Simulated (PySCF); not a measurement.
²⁹Si chemical shifts

PySCF 2.14.0 with density-fitted response routines calculation with shielding tensors at PBE0/pcSseg-1 (GIAO) and GFN2-xTB structure; isolated molecule, equivalent nuclei averaged, one conformer, no relativistic terms.

Shieldings were converted by a linear fit to measured shifts: ²⁹Si (scatter 8.9 ppm rms, 25.8 ppm with the 6 outliers that the fit left out vs TMS, solution or neat liquid). Occasional misses reach two or three times the rms, and more in compound classes unlike the fitted ones.

Problem. Give the ²⁹Si shifts of `CCCN[Si@@H]1C=CCO1`, `C=C(C#N)[SiH2][Si](C)(C)Cl`, `N#C[C@@H]1[C@@H]([SiH2][SiH3])C[C@@H]1Cl`, `NCC[SiH2]O[C@]12C[C@H]1C2`, `C[Si@@](N)([SiH3])CF`, `CN([SiH3])[Si@H](C)F`, `N[Si@H]([SiH3])CCF`.

Solution. 
| compound | environment | δ (ppm) |
| --- | --- | --- |
| CCCN[Si@@H]1C=CCO1 | silicon bonded to C, N, O, H, in a 5-membered ring | -9.9 |
| [CH2:1]=[C:2]([C:3]#[N:4])[SiH2:5][Si:6]([CH3:7])([CH3:8])[Cl:9] | Si6: silicon bonded to 2 C, Cl, Si | 9.4 |
| [CH2:1]=[C:2]([C:3]#[N:4])[SiH2:5][Si:6]([CH3:7])([CH3:8])[Cl:9] | Si5: silicon bonded to C, Si, 2 H | -56.4 |
| [N:1]#[C:2][C@@H:3]1[C@@H:4]([SiH2:5][SiH3:6])[CH2:7][C@@H:8]1[Cl:9] | Si5: silicon bonded to C, Si, 2 H | -59.0 |
| [N:1]#[C:2][C@@H:3]1[C@@H:4]([SiH2:5][SiH3:6])[CH2:7][C@@H:8]1[Cl:9] | Si6: silicon bonded to Si, 3 H | -106.3 |
| NCC[SiH2]O[C@]12C[C@H]1C2 | silicon bonded to C, O, 2 H | -27.9 |
| [CH3:1][Si@@:2]([NH2:3])([SiH3:4])[CH2:5][F:6] | Si2: silicon bonded to 2 C, N, Si | -16.4 |
| [CH3:1][Si@@:2]([NH2:3])([SiH3:4])[CH2:5][F:6] | Si4: silicon bonded to Si, 3 H | -109.5 |
| [CH3:1][N:2]([SiH3:3])[Si@H:4]([CH3:5])[F:6] | Si4: silicon bonded to C, F, N, H | -6.2 |
| [CH3:1][N:2]([SiH3:3])[Si@H:4]([CH3:5])[F:6] | Si3: silicon bonded to N, 3 H | -48.0 |
| [NH2:1][Si@H:2]([SiH3:3])[CH2:4][CH2:5][F:6] | Si2: silicon bonded to C, N, Si, H | -25.7 |
| [NH2:1][Si@H:2]([SiH3:3])[CH2:4][CH2:5][F:6] | Si3: silicon bonded to Si, 3 H | -106.2 |

Cost: 7 timed runs behind this (PBE0/pcSseg-1 NMR shielding; inputs of 16 to 22 atoms) took 23 s to 1.9 min of wall time each (median 50 s), on one thread of various AMD EPYC and Arm Neoverse processors. The hosts were shared, so the times are rough.
